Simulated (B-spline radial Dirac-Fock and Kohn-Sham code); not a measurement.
Scattering functions of Ir¹⁰⁺

System: the Ir¹⁰⁺ ion, [Kr] 4d10 4f14 5s2 5p5.

These are calculated numbers from a B-spline atomic structure program; the model is Dirac-Fock orbitals of the configuration average with a finite nucleus. f₀ is the Fourier transform of the spherical electron density, S the Waller-Hartree incoherent function, and s = sin θ/λ. The electron scattering factor follows from the Mott-Bethe formula f_e = 0.023934 Å⁻¹·(Z − f₀)/s².

```
s (Å⁻¹)      f₀       S  f_e (Å)
      0  67.000   0.000        –
   0.04  66.791   0.200  152.712
   0.05  66.674   0.311   98.854
   0.06  66.532   0.445   69.594
   0.08  66.173   0.781   40.488
    0.1  65.718   1.199   27.001
   0.12  65.172   1.692   19.659
   0.16  63.828   2.858   12.315
    0.2  62.192   4.201    8.860
   0.25  59.826   6.015    6.577
   0.32  56.123   8.623    4.879
   0.41  51.120  11.881    3.685
   0.53  44.732  15.909    2.749
   0.67  38.269  20.076    2.065
   0.85  31.605  24.645    1.504
   1.09  25.025  29.830    1.047
   1.38  19.800  35.197    0.719
   1.76  15.968  41.127    0.472
   2.24  13.087  46.746    0.305
   2.85  10.026  51.385    0.197
   3.63   7.079  55.204    0.127
   4.62   5.240  58.432    0.080
   5.88   4.194  61.091    0.050
```

f₀ starts at the number of electrons, 67, and has fallen to half at s ≈ 0.80 Å⁻¹. The sum of ⟨r²⟩ over the electrons is 17.78 bohr². For an ion f_e diverges as s goes to zero, because of the net charge.
